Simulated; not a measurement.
Ionisation of the francium ion Fr3+, [Hg] 6p4, to [Hg] 6p3 as the strength of local exchange is varied. Method: non-relativistic Kohn-Sham, Slater X-alpha exchange (alpha = 2/3 is LDA exchange), no correlation, spin-polarised, spherical densities, point nucleus; open shells are filled with parallel spins first (spin-orbit coupling, left out, can overturn this in heavy ions); relativity is left out, which matters for an element this heavy; computed with a radial shooting solver on a logarithmic mesh with Libxc functionals.

alpha  E(Fr3+) (hartree)  exchange (hartree)  IE (eV)  -e of the level emptied (eV)  <r> of it (bohr)
0.557        -22397.0131           -315.6858   37.346                   32.651 (6p)             2.176
0.638        -22442.9667           -362.3184   38.377                   33.699 (6p)             2.151
0.667        -22459.4416           -379.0587   38.750                   34.078 (6p)             2.142
0.894        -22588.8078           -510.9078   41.734                   37.122 (6p)             2.076
0.904        -22594.5233           -516.7493   41.868                   37.259 (6p)             2.074
0.915        -22600.8121           -523.1781   42.016                   37.410 (6p)             2.071
1.025        -22663.7925           -587.6525   43.510                   38.939 (6p)             2.041

NIST Atomic Spectra Database: 39 +/- 1.7 eV (theoretical). The Delta-SCF value meets it near alpha = 0.69. Relativity is left out here, which matters for elements this heavy. Open shells are spherical and high-spin; term and fine-structure splittings are not resolved.

Time and hardware: 14 timed runs behind this needed 0.29 to 0.31 s of wall time each (median 0.3 s), on one thread (processor not recorded).
